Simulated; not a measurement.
C4H2AlF. Charge 0, multiplicity 1. The bonds changed during the relaxation, so this is another structure than the one it started from.

Z-matrix (Å, degrees):
```
Al
C 1 1.880
F 1 1.647 2 117.7
H 1 1.568 2 122.5 3 180.0
C 2 1.520 1 144.8 3 0.1
C 2 1.333 1 150.0 3 179.9
C 5 1.318 2 111.6 1 179.9
H 7 1.069 5 150.3 2 -179.9
```

**Question.** What are the harmonic wavenumbers in cm⁻¹ at PBE0-D4/def2-TZVP (finite differences of forces, unscaled)? (An estimate is asked.)

**Answer.** The calculation gave: 99, 101, 144, 283, 380, 435, 483, 527, 601, 652, 681, 848, 997, 1076, 1529, 1670, 1993, 3397.

**Question.** Is this a minimum?

**Answer.** Yes, all 18 modes are real.

**Question.** Give the ideal-gas thermochemistry at 298.15 K and 1 bar (rigid rotor, harmonic oscillator; point group Cs, symmetry number 1).

**Answer.** Zero-point energy 95.1 kJ/mol; H(298) − E = 115.9 kJ/mol; entropy 344.7 J/(mol·K), of which translation 165.8, rotation 112.6, vibration 66.3; G(298) − E = 13.1 kJ/mol. Modes under 100 cm⁻¹ are hindered rotations or soft bends, so the harmonic entropy is rough.

Wall-clock times of runs on this molecule (8 atoms): PBE0-D4/def2-TZVP relaxation, 45 s; PBE0-D4/def2-TZVP vibrational analysis, 3.3 min. They ran on 2 threads of Arm Neoverse V1. The hosts were shared, so the times are rough. The program was a development build.
